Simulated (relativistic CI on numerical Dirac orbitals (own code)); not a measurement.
# One change at a time: Th XLVI

Base calculation: Dirac-Coulomb-Breit CI, separate exchange-only KLI orbitals for each configuration, model QED, unscaled Slater integrals.

Configurations in the expansion (outside the closed core [Ar] 3d10): 4s2 4p6 4d9, 4s2 4p6 4d8 4f, 4s2 4p5 4d10, 4s2 4p5 4d9 4f, 4s 4p6 4d10, 4s 4p6 4d9 4f, 4s2 4p6 4d8 5s, 4s2 4p6 4d7 4f 5s, 4s2 4p6 4d8 5p, 4s2 4p5 4d9 5s, 4s2 4p6 4d8 5f, 4s2 4p6 4d7 5s 5p, 4p6 4d10 4f, 4s2 4p5 4d9 5d, 4s 4p6 4d9 5s, 4s2 4p6 4d8 6p, 4p6 4d10 5p, 4p6 4d9 4f2, 4p6 4d8 4f3, 4p5 4d10 4f2, 4p5 4d9 4f3, 4p6 4d8 4f2 5s, 4p6 4d10 5s, 4p5 4d10 4f 5s, 4p6 4d9 5s2, 4p6 4d8 4f 5s2, 4p5 4d10 5s2, 4p5 4d9 4f 5s2. Double excitations out of closed p, d and f shells are left out; levels of such configurations are missing from the list, as are those of other unlisted configurations, and high levels can miss mixing partners. These lack a partner that the ground configuration has and come out too high: 4s2 4p6 4d8 5p, 4s2 4p5 4d9 5s, 4s2 4p6 4d8 5f, 4s2 4p5 4d9 5d, 4s2 4p6 4d8 6p.

Variants: (1) valence Slater integrals scaled by 0.9; (2) only the first 3 configurations; (3) one mean potential for all configurations. Shifts of the energy above 4s2 4p6 4d9 2D_5/2, in cm⁻¹, for the lowest level and the first level of each name with at least 55 % of one term (blank where a level changes its place among those of its configuration and J or its character, or is not in the variant):

| Level | Base | Δ(1) | Δ(2) | Δ(3) |
| --- | --- | --- | --- | --- |
| 4s2 4p6 4d9 2D_5/2 | 0 | 0 | 0 | 0 |
| 4s2 4p6 4d9 2D_3/2 | 393505 | -405 | -1692 | +34 |
| 4s2 4p6 4d8 4f 4I°_15/2 | 2301670 | +5417 | -15050 | -1447 |
| 4s2 4p6 4d8 4f 4H°_13/2 | 2324941 | +3474 | -14482 | -1445 |
| 4s2 4p6 4d8 4f 4F°_3/2 | 2540559 | +10092 | -14768 | -1467 |
| 4s2 4p6 4d8 4f 4I°_11/2 | 2594530 | +4185 | -14980 | -1468 |
| 4s2 4p6 4d8 4f 2K°_13/2 | 2619434 | +1694 | -15047 | -1458 |
| 4s2 4p6 4d8 4f 4I°_13/2 | 2696903 | +4727 | -14924 | -1497 |
| 4s2 4p6 4d8 4f 2K°_15/2 | 2725219 | +1734 | -15055 | -1488 |

At this charge energies of transitions that change n are usually good to better than 1 %, and those within a shell (Δn = 0) to a few per cent.

Ionisation energy from the two ground configurations alone: base 2454.98 eV. The NIST ASD value (theoretical) is 2455 eV.

LS names give the leading component of a level, which can be under half, so a name can repeat, a term be missing and a line seem to break the LS rules.

Cost: 4 timed runs behind this needed 0.17 to 8.2 s of wall time each, on one thread of Arm Neoverse V1. The hosts were shared, so the times are rough.
